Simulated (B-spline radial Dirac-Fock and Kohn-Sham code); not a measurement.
## Pa³¹⁺: scattering cross sections and density moments

System: the Pa³¹⁺ ion, configuration 1s2 2s2 2p6 3s2 3p6 3d10 4s2 4p6 4d10 4f14.

Model: Dirac-Fock densities. Program: a radial atomic solver.

```
Sum of ⟨r⟩                          : 14.17 bohr
Sum of ⟨r²⟩                         : 4.889 bohr²
Sum of ⟨1/r⟩                        : 736.54 per bohr
Langevin diamagnetic susceptibility : -3.87 × 10⁻⁶ cm³/mol
Lamb shielding (α²/3)Σ⟨1/r⟩         : 13070 ppm
```

Coherent scattering is the Thomson cross section weighted by f₀², without anomalous dispersion; incoherent scattering is Klein-Nishina weighted by S. The Lamb formula is the non-relativistic shielding expression. Electron correlation is left out. A dash stands where the photon energy is too low for the impulse approximation behind that column.

```csv
hν (keV),coherent (b),incoherent (b),incoherent per electron (b)
8.0478,1901,–,–
10,1704,–,–
17.4793,1064,8.416,0.140
20,914.3,9.699,0.162
50,274.0,18.86,0.314
100,91.16,22.29,0.372
200,27.45,21.44,0.357
500,5.123,16.62,0.277
```

Incoherent scattering overtakes coherent scattering between 200 and 500 keV.

Values without a named source are computed, but for edge energies of neutral atoms, which are taken from tables.
